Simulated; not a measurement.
Bi4+, configuration [Xe] 4f14 5d9 6s1 6d1 (not the ground configuration).

All-electron calculation, scalar-relativistic Kohn-Sham, exchange-only PBE, spin-polarised, spherical densities, finite nucleus; open shells are filled with parallel spins first (spin-orbit coupling, left out, can overturn this in heavy ions); Fermi nuclear charge, rms radius 5.5211 fm. Program: a radial shooting solver on a logarithmic mesh with Libxc functionals.

Energy parts (eV):
part                   energy
total              -585434.19
kinetic             663676.04
electron-nucleus  -1459277.55
Hartree             220720.89
exchange            -10553.57

Orbitals (lengths in bohr, moments of r in powers of bohr; r(max) is where P^2 peaks):
| orbital | occ. | eigenvalue (eV) | <r^4> | <r^2> | <r> | r(max) |
|---|---|---|---|---|---|---|
| 1s up | 1 | -90668.88 | 3.330e-07 | 0.0003464 | 0.01580 | 0.009662 |
| 1s down | 1 | -90668.84 | 3.330e-07 | 0.0003464 | 0.01580 | 0.009662 |
| 2s up | 1 | -16333.25 | 0.00004780 | 0.005245 | 0.06649 | 0.05620 |
| 2s down | 1 | -16333.09 | 0.00004780 | 0.005245 | 0.06649 | 0.05620 |
| 2p up | 3 | -13985.22 | 0.00003997 | 0.004485 | 0.06054 | 0.04691 |
| 2p down | 3 | -13985.09 | 0.00003997 | 0.004485 | 0.06054 | 0.04691 |
| 3s up | 1 | -3980.086 | 0.001711 | 0.03370 | 0.1716 | 0.1585 |
| 3s down | 1 | -3980.006 | 0.001711 | 0.03370 | 0.1716 | 0.1585 |
| 3p up | 3 | -3308.887 | 0.001919 | 0.03501 | 0.1737 | 0.1589 |
| 3p down | 3 | -3308.801 | 0.001919 | 0.03501 | 0.1737 | 0.1589 |
| 3d up | 5 | -2633.194 | 0.001473 | 0.02901 | 0.1575 | 0.1294 |
| 3d down | 5 | -2633.070 | 0.001473 | 0.02901 | 0.1575 | 0.1294 |
| 4s up | 1 | -951.2519 | 0.03703 | 0.1604 | 0.3771 | 0.3558 |
| 4s down | 1 | -951.0790 | 0.03703 | 0.1604 | 0.3771 | 0.3559 |
| 4p up | 3 | -731.2049 | 0.04986 | 0.1841 | 0.4026 | 0.3759 |
| 4p down | 3 | -731.0348 | 0.04983 | 0.1840 | 0.4025 | 0.3759 |
| 4d up | 5 | -479.2576 | 0.06646 | 0.2058 | 0.4225 | 0.3814 |
| 4d down | 5 | -479.0581 | 0.06637 | 0.2058 | 0.4224 | 0.3814 |
| 5s up | 1 | -206.5187 | 0.8436 | 0.7688 | 0.8288 | 0.7701 |
| 5s down | 1 | -205.6066 | 0.8377 | 0.7664 | 0.8276 | 0.7695 |
| 4f up | 7 | -201.8057 | 0.1035 | 0.2318 | 0.4408 | 0.3419 |
| 4f down | 7 | -201.5625 | 0.1029 | 0.2314 | 0.4404 | 0.3419 |
| 5p up | 3 | -144.3354 | 1.457 | 0.9974 | 0.9416 | 0.8584 |
| 5p down | 3 | -143.2262 | 1.440 | 0.9923 | 0.9393 | 0.8575 |
| 5d up | 5 | -74.2023 | 4.093 | 1.608 | 1.186 | 1.022 |
| 5d down | 4 | -72.7167 | 3.980 | 1.587 | 1.179 | 1.019 |
| 6s up | 1 | -55.4942 | 23.23 | 4.053 | 1.909 | 1.752 |
| 6s down | 0 | -53.2667 | 22.91 | 4.026 | 1.902 | 1.746 |
| 6p up | 0 | -41.2800 | 47.39 | 5.777 | 2.278 | 2.083 |
| 6p down | 0 | -38.9578 | 46.63 | 5.732 | 2.269 | 2.080 |
| 6d up | 1 | -25.8116 | 160.7 | 10.62 | 3.083 | 2.834 |
| 7s up | 0 | -24.7415 | 336.6 | 15.78 | 3.771 | 3.673 |

The highest occupied level is 6d up at -25.812 eV. The configuration is held as typed, so some empty levels lie below it. Spin moment in Bohr magnetons: 3.

The run behind this took 0.38 s (wall time) on one thread (processor not recorded).
